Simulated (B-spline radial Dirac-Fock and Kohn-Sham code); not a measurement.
Method: independent-particle photoionisation in a Dirac-Hartree-Slater potential with a Latter tail, all multipoles, thresholds from Dirac-Fock ΔSCF. Computed with a radial finite-basis atomic code. Kinetic energies are from the vacuum level. Open shells are spread statistically over j, without multiplet splitting. Without correlation, outer binding energies are uncertain by a few eV, most for open f shells.

Question: A free atom or ion in its tabulated ground configuration is ionised with Mg Kα (1253.6 eV) photons and gives these photoelectron lines. Identify it and assign the lines.

| kinetic energy (eV) | relative cross section |
| --- | --- |
| 67.46 | 5.1 |
| 271.3 | 25.5 |
| 526.1 | 35.6 |
| 563.7 | 55.2 |
| 900.2 | 78.0 |
| 909.4 | 100.0 |
| 946.6 | 2.5 |
| 1009.3 | 2.1 |
| 1055.5 | 7.2 |
| 1150.6 | 7.3 |
| 1157.5 | 10.9 |
| 1200.0 | 0.56 |
| 1220.0 | 0.43 |
| 1228.1 | 1.3 |
| 1248.2 | 0.077 |

Answer: Th, [Rn] 6d2 7s2. Binding energies are hν less the kinetic energy: 4p1/2 1186.1 eV, 4p3/2 982.3 eV, 4d3/2 727.5 eV, 4d5/2 689.9 eV, 4f5/2 353.4 eV, 4f7/2 344.2 eV, 5s 307.0 eV, 5p1/2 244.3 eV, 5p3/2 198.1 eV, 5d3/2 103.0 eV, 5d5/2 96.13 eV, 6s 53.65 eV, 6p1/2 33.56 eV, 6p3/2 25.46 eV, 7s 5.41 eV.

Question: A free atom or ion in its tabulated ground configuration is ionised with 4710 eV photons and gives these photoelectron lines. Identify it and assign the lines.

```
kinetic energy (eV)  relative cross section
             2411.4                   100.0
             4391.7                     6.5
             4444.1                    0.63
             4445.1                     1.2
```

Answer: P⁶⁺, [He] 2s2 2p5. Binding energies are hν less the kinetic energy: 1s 2298.6 eV, 2s 318.3 eV, 2p1/2 265.9 eV, 2p3/2 264.9 eV.

Question: A free atom or ion in its tabulated ground configuration is ionised with Cr Kα (5414.7 eV) photons and gives these photoelectron lines. Identify it and assign the lines.

| kinetic energy (eV) | relative cross section |
| --- | --- |
| 23.77 | 14.9 |
| 384.9 | 21.9 |
| 1215.3 | 55.8 |
| 1785.6 | 74.5 |
| 1952.7 | 100.0 |
| 4004.2 | 5.3 |
| 4166.7 | 6.9 |
| 4383.9 | 14.8 |
| 4644.2 | 13.7 |
| 4684.3 | 18.3 |
| 5028.3 | 4.7 |
| 5038.3 | 5.7 |
| 5083.3 | 1.4 |
| 5147.9 | 1.7 |
| 5197.8 | 3.5 |
| 5295.4 | 2.5 |
| 5302.9 | 3.3 |
| 5368.6 | 0.30 |
| 5377.2 | 0.57 |
| 5397.6 | 0.023 |
| 5397.9 | 0.029 |

Answer: Pa²⁺, [Rn] 5f2 6d1. Binding energies are hν less the kinetic energy: 3s 5390.9 eV, 3p1/2 5029.8 eV, 3p3/2 4199.4 eV, 3d3/2 3629.1 eV, 3d5/2 3462.0 eV, 4s 1410.5 eV, 4p1/2 1248.0 eV, 4p3/2 1030.8 eV, 4d3/2 770.5 eV, 4d5/2 730.4 eV, 4f5/2 386.4 eV, 4f7/2 376.4 eV, 5s 331.4 eV, 5p1/2 266.8 eV, 5p3/2 216.9 eV, 5d3/2 119.3 eV, 5d5/2 111.8 eV, 6p1/2 46.05 eV, 6p3/2 37.46 eV, 6d3/2 17.15 eV, 6d5/2 16.77 eV.

Time and hardware: one of the runs behind this took 1.3 s (wall time) on one thread of Arm Neoverse V1. The host was shared with other jobs.
